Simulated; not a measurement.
The numbers below are computed, except where a source is named.
Q: Level of theory: non-relativistic Kohn-Sham, PBE, spin-polarised, spherical densities, point nucleus; open shells are filled with parallel spins first (spin-orbit coupling, left out, can overturn this in heavy ions) (a radial shooting solver on a logarithmic mesh with Libxc functionals). Response by self-consistent Sternheimer equations with the Hartree and adiabatic LDA kernel. Estimate the static dipole polarisabilities of Br6+ ([Ar] 3d10 4s1) and Ge3+ ([Ar] 3d10 4s1) and the C6 coefficients of the three pairs.

A: alpha = 2.315 and 6.140 bohr^3; C6 = 3.270 (Br6+-Br6+), 6.867 (Br6+-Ge3+), 14.87 (Ge3+-Ge3+) hartree bohr^6.

Of two timed runs behind this, the shorter took 0.56 s of wall time and the longer 0.63 s, on one thread (processor not recorded).
